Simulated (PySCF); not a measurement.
Isomers of C2H12Ge2OSi, one conformer each; single-point electronic energies without zero-point terms and without any empirical dispersion term.

Level: PBE0/pcSseg-1 in PySCF, non-relativistic, each on one gas-phase PBE0-D3(BJ)/def2-SVP geometry that isn't relaxed in the solvent. The solvent is an IEF-PCM continuum (Bondi radii, 1.10 Å for H, scaled by 1.2). Specific hydrogen bonds and non-electrostatic terms are outside this model. Spin–orbit coupling is left out although an atom past zinc is present.

| isomer | relative energy, gas (kcal/mol) | dipole (D) |
| --- | --- | --- |
| `C[C@@H]([GeH3])[GeH2][O][SiH3]` | 0.0 | 1.86 |
| `[CH3][Ge@H]([CH2][SiH3])[O][GeH3]` | 0.1 | 1.00 |
| `CCO[SiH2][GeH2][GeH3]` | 3.0 | 1.45 |
| `[SiH3][C@@H]([GeH2][O][GeH3])C` | 10.9 | 1.56 |
| `CC[O][GeH2][GeH2][SiH3]` | 15.0 | 1.01 |
| `CC[O][Ge@H]([SiH3])[GeH3]` | 16.5 | 0.78 |

**Question.** How do the relative energies look in dichloromethane (ε = 8.93)?

**Answer.** 
```json
{"isomer": "`C[C@@H]([GeH3])[GeH2][O][SiH3]`", "relative energy, solvent (kcal/mol)": "0.6", "E(solvent) − E(gas) (kcal/mol)": "-1.7", "dipole in solvent (D)": "2.40"}
{"isomer": "`[CH3][Ge@H]([CH2][SiH3])[O][GeH3]`", "relative energy, solvent (kcal/mol)": "0.0", "E(solvent) − E(gas) (kcal/mol)": "-2.3", "dipole in solvent (D)": "1.33"}
{"isomer": "`CCO[SiH2][GeH2][GeH3]`", "relative energy, solvent (kcal/mol)": "3.9", "E(solvent) − E(gas) (kcal/mol)": "-1.3", "dipole in solvent (D)": "1.76"}
{"isomer": "`[SiH3][C@@H]([GeH2][O][GeH3])C`", "relative energy, solvent (kcal/mol)": "11.2", "E(solvent) − E(gas) (kcal/mol)": "-1.9", "dipole in solvent (D)": "2.09"}
{"isomer": "`CC[O][GeH2][GeH2][SiH3]`", "relative energy, solvent (kcal/mol)": "15.9", "E(solvent) − E(gas) (kcal/mol)": "-1.4", "dipole in solvent (D)": "1.34"}
{"isomer": "`CC[O][Ge@H]([SiH3])[GeH3]`", "relative energy, solvent (kcal/mol)": "16.7", "E(solvent) − E(gas) (kcal/mol)": "-1.9", "dipole in solvent (D)": "1.16"}
```

`[CH3][Ge@H]([CH2][SiH3])[O][GeH3]` becomes the lowest. Conformers: `[CH3:1][C@@H:2]([GeH3:3])[GeH2:4][O:5][SiH3:6]` with C1–C2–Ge4–O5 -164°, C2–Ge4–O5–Si6 -69°; `[CH3:1][Ge@H:2]([CH2:3][SiH3:4])[O:5][GeH3:6]` with C1–Ge2–C3–Si4 -35°, C1–Ge2–O5–Ge6 67°; `[CH3:1][CH2:2][O:3][SiH2:4][GeH2:5][GeH3:6]` with C1–C2–O3–Si4 176°, C2–O3–Si4–Ge5 -175°, O3–Si4–Ge5–Ge6 3°; `[CH3:1][C@@H:2]([SiH3:3])[GeH2:4][O:5][GeH3:6]` with C1–C2–Ge4–O5 -151°, C2–Ge4–O5–Ge6 -94°; `[CH3:1][CH2:2][O:3][GeH2:4][GeH2:5][SiH3:6]` with C1–C2–O3–Ge4 180°, C2–O3–Ge4–Ge5 -178°, O3–Ge4–Ge5–Si6 -2°; `[CH3:1][CH2:2][O:3][Ge@H:4]([SiH3:5])[GeH3:6]` with C1–C2–O3–Ge4 178°, C2–O3–Ge4–Si5 -179°. `[CH3][Ge@H]([CH2][SiH3])[O][GeH3]` gains most from the continuum, while `C[C@@H]([GeH3])[GeH2][O][SiH3]` has the largest gas-phase dipole. The gains span 1.0 kcal/mol, the gas-phase energies 16.5 kcal/mol.

Timing: 12 timed runs behind this (PBE0/pcSseg-1 NMR shielding; inputs of 18 atoms) took 38 s to 1.8 min of wall time each (median 79 s), on one thread of various Arm Neoverse processors. The hosts were shared, so the times are rough.
